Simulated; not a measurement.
Input (CCSD(T)/aug-cc-pVDZ):

Input:
```yaml
crystal:
  periodic: [false, false, false]
  atoms:
    - {symbol: C, position_ang: [1.56741911, 0.19226190, -0.24238186]}
    - {symbol: C, position_ang: [0.25541148, 0.08046390, 0.08999925]}
    - {symbol: C, position_ang: [-0.91196046, 0.43794183, 0.72246319]}
    - {symbol: C, position_ang: [-0.97167878, -0.65593163, -0.33290280]}
    - {symbol: H, position_ang: [2.04624097, -0.53299267, -0.89217095]}
    - {symbol: H, position_ang: [2.19702805, 0.97552997, 0.17314871]}
    - {symbol: H, position_ang: [-1.42213992, 1.39605464, 0.69285021]}
    - {symbol: H, position_ang: [-1.16542224, -1.69042698, -0.02450359]}
    - {symbol: H, position_ang: [-1.29085491, -0.47658087, -1.37239106]}
basis:
  gaussian:
    orbitals: aug-cc-pVDZ
total_charge: -1
magnetization: {spin_polarized: false}
correlation: {method: ccsd_t, electrons: outside_noble_gas}
output: {forces: true}
```

Output:

```
Functional definition: HF
integrals: 0.33 GiB planned
1375 factors; integrals over basis functions are off by at most 4.8e-4 eV
mean field: 0.51 GiB planned
mean field evaluation 1: about -4195.2538 eV, gradient 2.5e1 eV
mean field evaluation 2: about -4195.2541 eV, gradient 2.5e1 eV
mean field evaluation 4: about -4197.4179 eV, gradient 3.4e0 eV
mean field evaluation 8: about -4197.4642 eV, gradient 9.8e-4 eV
mean field evaluation 16: about -4197.4628 eV, gradient 3.0e-1 eV
mean field -4197.46420705 eV, -154.2539644658 hartree, gradient 9.7e-7 eV, S^2 0.000000; 0 other end points of the search recorded, 0 dependent functions left out
4 core orbitals not correlated
reference -4197.46420705 eV, -154.2539644658 hartree; 11, 11 occupied and 122, 122 virtual orbitals, 1375 factors
densities: 1.88 GiB planned
second order -15.79417874 eV of doubles, -0.00000000 eV of singles
coupled cluster: 0.99 GiB planned
cycle   1  -16.10666770 eV  change   -3.1e-1 eV  update   1.0e-1
cycle   2  -16.54698002 eV  change   -4.4e-1 eV  update   3.1e-2
cycle   3  -16.65734902 eV  change   -1.1e-1 eV  update   1.8e-2
cycle   4  -16.65455560 eV  change    2.8e-3 eV  update   5.8e-3
cycle   5  -16.65214684 eV  change    2.4e-3 eV  update   3.6e-3
cycle   6  -16.65254555 eV  change   -4.0e-4 eV  update   1.6e-3
cycle   7  -16.65214866 eV  change    4.0e-4 eV  update   8.9e-4
cycle   8  -16.65191935 eV  change    2.3e-4 eV  update   4.8e-4
cycle   9  -16.65207139 eV  change   -1.5e-4 eV  update   2.3e-4
cycle  10  -16.65216456 eV  change   -9.3e-5 eV  update   1.1e-4
cycle  11  -16.65208492 eV  change    8.0e-5 eV  update   4.9e-5
cycle  12  -16.65210208 eV  change   -1.7e-5 eV  update   2.5e-5
cycle  13  -16.65210716 eV  change   -5.1e-6 eV  update   1.3e-5
cycle  14  -16.65211166 eV  change   -4.5e-6 eV  update   7.3e-6
cycle  15  -16.65211662 eV  change   -5.0e-6 eV  update   3.6e-6
perturbative correction -0.75200075 eV, -0.0276355178 hartree
the calculation of the forces begins
Total energy: -4214.86832443 eV, -154.8935539823 hartree
Atom 0 at     1.567419     0.192262    -0.242382 Å, force     0.873888     0.120592    -0.234541 eV/Å
Atom 1 at     0.255411     0.080464     0.089999 Å, force     0.250999    -0.205293    -0.070461 eV/Å
Atom 2 at    -0.911960     0.437942     0.722463 Å, force    -0.850363     0.421335     1.010742 eV/Å
Atom 3 at    -0.971679    -0.655932    -0.332903 Å, force    -0.348827    -0.540960    -0.356368 eV/Å
Atom 4 at     2.046241    -0.532993    -0.892171 Å, force     0.212454    -0.348560    -0.313717 eV/Å
Atom 5 at     2.197028     0.975530     0.173149 Å, force     0.284304     0.366279     0.208673 eV/Å
Atom 6 at    -1.422140     1.396055     0.692850 Å, force    -0.239100     0.432278     0.006228 eV/Å
Atom 7 at    -1.165422    -1.690427    -0.024504 Å, force    -0.052142    -0.368587     0.142929 eV/Å
Atom 8 at    -1.290855    -0.476581    -1.372391 Å, force    -0.131214     0.122916    -0.393485 eV/Å
Dipole moment:    -0.043362    -0.049713    -0.326720 e Å
```
